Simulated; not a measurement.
Values are calculated unless marked as measured or tabulated.
Bk2+, configuration [Rn] 5f8.75 6d0.25 (fractional occupations, a model configuration). Code: a radial shooting solver on a logarithmic mesh with Libxc functionals. Model: scalar-relativistic Kohn-Sham, revPBE, spin-polarised, spherical densities, finite nucleus; open shells are filled with parallel spins first (spin-orbit coupling, left out, can overturn this in heavy ions); Fermi nuclear charge, rms radius 5.82 fm (estimated from 0.836 A^(1/3) + 0.57 fm).

X-ray form factor f0, the Fourier transform of the density (f0(0) = 95):

sin(theta)/lambda (1/angstrom)  f0 (electrons)
0.05                                    93.996
0.1                                     91.204
0.15                                    87.160
0.2                                     82.479
0.25                                    77.667
0.3                                     73.054
0.4                                     64.963
0.5                                     58.385
0.6                                     52.940
0.8                                     44.311
1                                       37.803
1.25                                    31.565
1.5                                     26.549
2                                       19.188

Cost: the calculation behind this took 0.47 s of wall time on one thread (processor not recorded).
